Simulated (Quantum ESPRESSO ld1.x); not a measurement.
Values are calculated unless marked as measured or tabulated.
Fm60+, configuration [Kr] 4d4 (the NIST ground configuration).

Code: ld1.x of Quantum ESPRESSO 7.5. Model: Dirac Kohn-Sham, PBEsol, spin-unpolarised, spherical densities, point nucleus; open shells are shared between the two j in proportion to 2j + 1.

Energy parts (hartree):
| part | energy |
|---|---|
| total | -32020.10 |
| kinetic | 42340.83 |
| electron-nucleus | -79764.85 |
| Hartree | 5813.36 |
| exchange-correlation | -409.45 |

Orbitals (lengths in bohr, moments of r in powers of bohr; r(max) is where P^2 peaks):
| orbital | occ. | eigenvalue (hartree) | <r^4> | r(max) |
|---|---|---|---|---|
| 1s1/2 | 2 | -5365.02 | 1.231e-07 | 0.0069 |
| 2s1/2 | 2 | -1137.51 | 0.00001591 | 0.042 |
| 2p1/2 | 2 | -1103.55 | 8.866e-06 | 0.030 |
| 2p3/2 | 4 | -888.208 | 0.00001957 | 0.040 |
| 3s1/2 | 2 | -384.540 | 0.0005395 | 0.119 |
| 3p1/2 | 2 | -369.655 | 0.0004488 | 0.110 |
| 3p3/2 | 4 | -317.553 | 0.0007773 | 0.129 |
| 3d3/2 | 4 | -295.718 | 0.0004731 | 0.099 |
| 3d5/2 | 6 | -285.627 | 0.0005491 | 0.104 |
| 4s1/2 | 2 | -179.009 | 0.007957 | 0.255 |
| 4p1/2 | 2 | -172.331 | 0.007619 | 0.249 |
| 4p3/2 | 4 | -154.947 | 0.01148 | 0.281 |
| 4d3/2 | 1.6 | -145.213 | 0.01004 | 0.264 |
| 4d5/2 | 2.4 | -141.813 | 0.01111 | 0.270 |
| 5s1/2 | 0 | -102.735 | 0.06473 | 0.458 |
| 5p1/2 | 0 | -99.4877 | 0.06532 | 0.458 |
| 5p3/2 | 0 | -91.8422 | 0.08970 | 0.500 |

The highest occupied level is 4d5/2 at -3858.9 eV. Summed over all electrons, <r^2> = 1.359 bohr^2, which gives a Langevin (diamagnetic) susceptibility term of -1.08 x 10^-6 cm^3/mol. For comparison, the ionisation energy in NIST's Atomic Spectra Database is 3986 eV (theoretical). In exact Kohn-Sham theory the highest level is minus the ionisation energy, but local and semilocal functionals leave it too shallow, through self-interaction and a potential that decays too fast; potentials with the right tail come closer.

Beside tabulated values, note that spin-unpolarised runs miss the spin-polarisation part of the exchange energy of open shells.

Run time: the calculation behind this took 0.71 s on one thread (processor not recorded).
